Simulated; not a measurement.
Values are calculated unless marked as measured or tabulated.
The tin ion Sn4+, 46 electrons, occupied as [Ar] 3d10 4s1.5 4p6 4d10 4f0.5 (fractional occupations, a model configuration).

Code: a radial shooting solver on a logarithmic mesh with Libxc functionals. Model: scalar-relativistic Kohn-Sham, XLYP, spin-polarised, spherical densities, finite nucleus; open shells are filled with parallel spins first (spin-orbit coupling, left out, can overturn this in heavy ions); Fermi nuclear charge, rms radius 4.6519 fm.

Energy parts (hartree):
total: -6171.85447
kinetic: 6443.84546
electron-nucleus: -14841.88917
Hartree: 2390.64425
exchange-correlation: -164.45501

Orbitals (lengths in bohr, moments of r in powers of bohr; r(max) is where P^2 peaks):
| orbital | occ. | eigenvalue (hartree) | <1/r> | <r> | r(max) |
|---|---|---|---|---|---|
| 1s up | 1 | -1068.331 | 53.09 | 0.02905 | 0.01877 |
| 1s down | 1 | -1068.325 | 53.09 | 0.02905 | 0.01877 |
| 2s up | 1 | -162.8308 | 12.12 | 0.1255 | 0.1061 |
| 2s down | 1 | -162.8259 | 12.12 | 0.1255 | 0.1061 |
| 2p up | 3 | -146.3792 | 11.65 | 0.1096 | 0.08492 |
| 2p down | 3 | -146.3743 | 11.65 | 0.1096 | 0.08492 |
| 3s up | 1 | -32.87805 | 4.302 | 0.3394 | 0.3075 |
| 3s down | 1 | -32.87114 | 4.302 | 0.3393 | 0.3075 |
| 3p up | 3 | -27.50142 | 4.096 | 0.3377 | 0.3009 |
| 3p down | 3 | -27.49426 | 4.096 | 0.3376 | 0.3009 |
| 3d up | 5 | -19.21926 | 3.866 | 0.3145 | 0.2509 |
| 3d down | 5 | -19.21214 | 3.866 | 0.3145 | 0.2509 |
| 4s up | 1 | -6.68324 | 1.706 | 0.8139 | 0.7437 |
| 4s down | 0.5 | -6.65610 | 1.705 | 0.8144 | 0.7439 |
| 4p up | 3 | -5.04564 | 1.554 | 0.8773 | 0.7852 |
| 4p down | 3 | -5.02029 | 1.552 | 0.8782 | 0.7856 |
| 4d up | 5 | -2.65686 | 1.261 | 1.052 | 0.8755 |
| 4d down | 5 | -2.63575 | 1.258 | 1.054 | 0.8769 |
| 4f up | 0.5 | -0.72880 | 0.4688 | 2.726 | 2.376 |

The highest occupied level is 4f up at -19.832 eV. Spin moment in Bohr magnetons: 1. The density falls to 0.001 e/bohr^3 at r = 3.32 bohr.

Cost: the run behind this took 0.23 s on one thread (processor not recorded).
